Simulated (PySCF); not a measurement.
Screening by computed properties: pick the candidate that meets the target.

All species are isolated and taken at one optimised geometry, non-relativistic unless stated. Electronic properties by PySCF.

The conformers computed, where there is a choice (atom-mapped SMILES and torsion angles):
- `[N:1]#[C:2][SiH2:3][n:4]1[cH:5][cH:6][cH:7][cH:8]1`: C2–Si3–N4–C5 83°
- `[CH2:1]=[C:2](/[CH:3]=[CH:4]/[CH3:5])[CH2:6][CH3:7]`: C1–C2–C3–C4 -178°, C1–C2–C6–C7 -99°
- `[CH2:1]=[C:2]([Cl:3])[O:4]/[CH:5]=[CH:6]/[O:7][CH:8]=[O:9]`: C1–C2–O4–C5 -161°, C2–O4–C5–C6 -175°, C5–C6–O7–C8 -179°, C6–O7–C8–O9 0°
- `[CH2:1]=[CH:2][CH2:3][CH2:4][CH2:5][CH:6]=[CH2:7]`: C1–C2–C3–C4 -119°, C2–C3–C4–C5 -179°, C3–C4–C5–C6 -179°, C4–C5–C6–C7 -119°
- `[CH3:1][CH2:2][C:3]#[C:4][CH2:5][CH2:6][CH3:7]`: C4–C5–C6–C7 65°

The conformers of `C[C@@H]1[C@H]2CCC[C@@H]12` aren't listed.

Problem. Wanted: dipole moment below 1 D (PBE0/def2-SVPD) and lowest triplet excitation (Tamm–Dancoff) below 4.3 eV (TDA PBE0/def2-SVPD), at GFN2-xTB geometries. Which candidate meets both?
A. `C=C(Cl)O/C=C/OC=O`
B. `C/C=C/C(=C)CC`
C. `N#C[SiH2]n1cccc1`
D. `C=CCCCC=C`

Solution. B. Computed values:
| species | dipole moment | lowest triplet excitation (Tamm–Dancoff) |
| --- | --- | --- |
| C=CCCCC=C | 0.14 D | 4.45 eV |
| C/C=C/C(=C)CC | 0.64 D | 3.16 eV |
| C=C(Cl)O/C=C/OC=O | 1.91 D | 3.68 eV |
| N#C[SiH2]n1cccc1 | 3.33 D | 4.08 eV |

Problem. Wanted: HOMO–LUMO gap above 7 eV (PBE0/def2-SVPD) and electronic spatial extent ⟨r²⟩ about the centre of nuclear charge below 1300 bohr² (PBE0/def2-SVPD), at GFN2-xTB geometries. Which candidate meets both?
A. `CCC#CCCC`
B. `C=C(/C=C/C)CC`
C. `N#C[SiH2]n1cccc1`
D. `C=CCCCC=C`

Solution. A. Computed values:
```
         species  HOMO–LUMO gap  electronic spatial extent ⟨r²⟩ about the centre of nuclear charge
N#C[SiH2]n1cccc1        5.61 eV                                                         1226 bohr²
   C=C(/C=C/C)CC        5.81 eV                                                         1026 bohr²
       C=CCCCC=C        7.54 eV                                                         1372 bohr²
        CCC#CCCC        7.81 eV                                                         1210 bohr²
```

Problem. Wanted: HOMO energy between -7.4 eV and -6.7 eV (PBE0/def2-SVPD) and lowest singlet excitation above 5.4 eV (TDDFT PBE0/def2-SVPD), at GFN2-xTB geometries. Which candidate meets both?
A. `C=CCCCC=C`
B. `C[C@@H]1[C@H]2CCC[C@@H]12`
C. `N#C[SiH2]n1cccc1`
D. `C=C(/C=C/C)CC`
E. `C=C(Cl)O/C=C/OC=O`

Solution. A. Computed values:
| species | HOMO energy | lowest singlet excitation |
| --- | --- | --- |
| C[C@@H]1[C@H]2CCC[C@@H]12 | -7.51 eV | 7.28 eV |
| C=CCCCC=C | -7.30 eV | 6.96 eV |
| C=C(Cl)O/C=C/OC=O | -6.77 eV | 5.25 eV |
| N#C[SiH2]n1cccc1 | -6.66 eV | 4.62 eV |
| C=C(/C=C/C)CC | -6.39 eV | 5.60 eV |

Run times: 6 timed runs behind this (TDDFT PBE0/def2-SVPD; inputs of 14 to 19 atoms) took 37 to 93 s of wall time each (median 42 s), on one thread of various Arm Neoverse and Intel Xeon processors (where recorded). Some hosts were shared with other jobs.
